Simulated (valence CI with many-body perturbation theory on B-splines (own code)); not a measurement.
# Cn47+: electric-dipole lines

Computed by configuration interaction combined with many-body perturbation theory (CI+MBPT): five valence electrons over a frozen Dirac-Fock core [Kr] 4d10 4f14, radial functions for each j: 9 s, 9 p, 8 d, 6 f, 3 g, 1 h, with the one-electron correlation potential Σ1, the two-electron term Σ2, the three-electron term Σ3, Breit, model QED; selected CI, second order for the rest (own B-spline code, finite nucleus).

No measured spectrum was set against this ion. As an estimate, large intervals hold to a few tenths of a per cent, small ones and those within an open d or f shell to about a per cent. The list stops below the first excitations out of the core. The start configuration was taken from a lighter ion of the sequence.

Lines 1 to 7 of 7 in falling wavelength, among levels below 3021800 cm⁻¹, chosen from the strongest by gf and those to the six lowest levels. Wavelengths and rates use the calculated energies. Electric multipoles are in the length gauge, E1 and E2 with the static RPA response of the core. Weak lines are less certain than strong ones. Lines between different terms over intervals too small for the method are left out, as are lines whose strength nearly cancels.

Levels are named by their leading jj configuration (3d3/2^4 stands for four electrons in 3d with j = 3/2), which in mixed levels can hold well under half, so a name can repeat and another be missing.

```tsv
λ vac (Å)	Upper	Lower	A (s⁻¹)	log gf	Branch %
294.7	(5s^2 5p1/2 5p3/2^2) J=3/2	(5s^2 5p1/2^2 5d5/2) J=5/2	3.21e+05	-4.78	0.2
267.2	(5s^2 5p1/2 5p3/2^2) J=5/2	(5s^2 5p1/2^2 5d5/2) J=5/2	1.31e+06	-4.08	1.4
133.2	(5s^2 5p1/2 5p3/2^2) J=3/2	(5s^2 5p1/2^2 5d3/2) J=3/2	6.98e+04	-6.13	0.0
127.3	(5s^2 5p1/2 5p3/2^2) J=5/2	(5s^2 5p1/2^2 5d3/2) J=3/2	5.65e+06	-4.08	5.8
119.7	(5s^2 5p1/2 5p3/2^2) J=1/2	(5s^2 5p1/2^2 5d3/2) J=3/2	6.23e+06	-4.57	4.6
73.00	(5s^2 5p1/2^2 5d3/2) J=3/2	(5s^2 5p1/2^2 5p3/2) J=3/2	5.89e+10	-0.73	100.0
56.14	(5s^2 5p1/2^2 5d5/2) J=5/2	(5s^2 5p1/2^2 5p3/2) J=3/2	8.40e+11	0.38	100.0
```

(1) How does gf follow from A for the line at 267.2 Å?

Results:

(1) gf = 1.4992 × (2J+1)_upper × A / σ², with σ = 374239 cm⁻¹ and 2J+1 = 6: gf = 8.40e-05.

Time and hardware: the calculation behind this took 2 min (wall time) on one thread of Arm Neoverse V1. The host was shared with other jobs.
